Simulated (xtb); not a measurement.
C2H3O2, SMILES CC(=O)[O-], charge -1. All values are semi-empirical tight-binding results from xtb (GFN2-xTB unless named), good for trends rather than for accurate numbers. The structure is a stationary point at GFN2-xTB.

```yaml
orbital_gap: 5.33 eV
zero_point_energy: 29.7 kcal/mol
G − E(el) at 298.15 K (modified RRHO): 12.6 kcal/mol
static polarisability (D4 model): 36.5 bohr³
solvation energy, GFN2-xTB/ALPB(water): -66.7 kcal/mol
solvation energy, GFN2-xTB/ALPB(methanol): -63.7 kcal/mol
```

Computed IR lines (harmonic; lines under 4 % of the strongest left out, lines within 3 cm⁻¹ merged):
ν (cm⁻¹): 827 (m), 951 (w), 1316 (m), 1321 (m), 1773 (vs), 2987 (w), 2993 (w), 2998 (w) (against the strongest line: vs over 80 %, s over 45 %, m over 15 %, w over 4 %, vw less)
